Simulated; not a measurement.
The structure below was handed to an optimiser as a first guess. [ScH2]+, start shape: bent 90.

```xyz
3

Sc     0.0000     0.0000    -0.9791
H      1.4687     0.0000     0.4896
H     -1.4687     0.0000     0.4896
```
Charge +1, spin multiplicity 1.

Task: What does the optimisation end at, by PBE/def2-TZVP, restricted as run?

Result: After 6 energy evaluations the energy has fallen by 86.1 kJ/mol and the intended bonds are there, in a shape that is bent, 107°. The end point (C2v): minimum.

Final geometry:
Distances (Å): Sc1–H2 1.737, Sc1–H3 1.737; angles (°): H2–Sc1–H3 107.5.

Bonds are judged by distance (1.2 times the sum of covalent radii, 1.32 for bridging hydrogen, 1.5 where pieces are held stiffly; atoms across a flat four-ring of two O, N, S or halogen bridges, and doubly bridged s-block atoms, are not joined).
